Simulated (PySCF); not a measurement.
C₃H₉OSi, charge +1, singlet, geometry from GFN2-xTB (a state made from the parent by changing its charge). Base run: DF-PBE0/STO-3G run with PySCF.

Here is a job for PySCF.
```python
from pyscf import gto, scf, dft

mol = gto.Mole()
mol.atom = '''
    C     2.19090176   -0.87142099    0.22398018
    O     1.08955479    0.01458566    0.21356373
    Si   -0.45273702    0.16136378   -0.04972448
    C    -0.92834794    1.93863892    0.29234479
    C    -1.51413006   -1.28016632   -0.61479733
    H     2.20341066   -1.48596167   -0.67462738
    H     2.13813902   -1.50946644    1.10565763
    H     3.09467653   -0.26486022    0.26786336
    H    -1.37996895    2.40672912   -0.58092587
    H    -1.65873895    2.00819984    1.09705599
    H    -0.05426394    2.52734936    0.57817808
    H    -1.41579209   -2.13699941    0.05622657
    H    -1.22447893   -1.62162649   -1.61135523
    H    -2.57164617   -1.02145209   -0.65960617
'''
mol.basis = 'sto-3g'
mol.charge = 1
mol.verbose = 4
mol.build()

mf = dft.RKS(mol)
mf.xc = 'pbe0'
mf = mf.density_fit(auxbasis='def2-universal-jkfit')
mf.kernel()
```

Variants of this job, named by their change:

```
change               basis functions      E (Eh)  HOMO (eV)  HOMO-LUMO gap (eV)
-------------------  ---------------  ----------  ---------  ------------------
base                              38  -478.15341     -11.75                7.04
basis = LANL2DZ                   62  -198.34411     -13.78                6.54
basis = 6-31G                     67  -483.75927     -13.66                6.65
basis = 3-21G                     67  -481.28433     -13.62                6.75
basis = 6-31G*                    92  -483.85010     -13.79                7.03
basis = def2-SV(P)                92  -483.61233     -13.90                7.03
basis = 6-31+G*                  112  -483.85468     -13.86                6.99
basis = def2-SVP                 119  -483.63680     -13.85                7.03
basis = pc-1                     119  -483.83175     -13.93                7.05
basis = cc-pV(D+d)Z              124  -483.88335     -13.79                7.02
basis = 6-311++G**               181  -483.93235     -13.86                6.98
basis = aug-cc-pVDZ              200  -483.88552     -13.80                6.97
basis = def2-TZVP                215  -483.96440     -13.84                7.06
```

Totals compare only among sets that treat the same electrons; sets with core potentials leave the core out.
